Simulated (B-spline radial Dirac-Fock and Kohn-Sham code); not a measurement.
# Relativistic shifts of the levels of Ds³³⁺

System: darmstadtium as Ds³³⁺ in the configuration [Xe] 4f14 5d9 (predicted ground configuration).

Both columns are ΔSCF binding energies of the configuration average from a B-spline atomic structure program: non-relativistic Hartree-Fock with a point nucleus, and Dirac-Fock with a finite nucleus and the Coulomb interaction alone, averaged over the two j levels with weights 2j+1.

```csv
shell,Hartree-Fock (eV),Dirac-Fock (eV),shift (eV),shift (%)
1s,147329.6,184122.2,+36792.68,+24.97
2s,27499.5,38063.2,+10563.69,+38.41
2p,26759.0,30479.5,+3720.50,+13.90
3s,8161.2,10964.7,+2803.50,+34.35
3p,7787.4,8881.4,+1094.00,+14.05
4s,3000.0,3836.9,+836.93,+27.90
4p,2815.4,3139.1,+323.72,+11.50
4f,1989.9,1912.7,-77.19,-3.88
5s,1389.4,1659.3,+269.90,+19.43
5p,1301.5,1404.8,+103.29,+7.94
5d,1140.9,1141.2,+0.24,+0.02
```

Relativity binds 1s, 2s, 2p, 3s, 3p, 4s, 4p, 5s, 5p, 5d more strongly, among those listed most of all 2s in relative terms, and 4f more weakly, because the contracted s and p shells screen the nucleus better.

Values without a named source are computed, but for edge energies of neutral atoms, which are taken from tables.
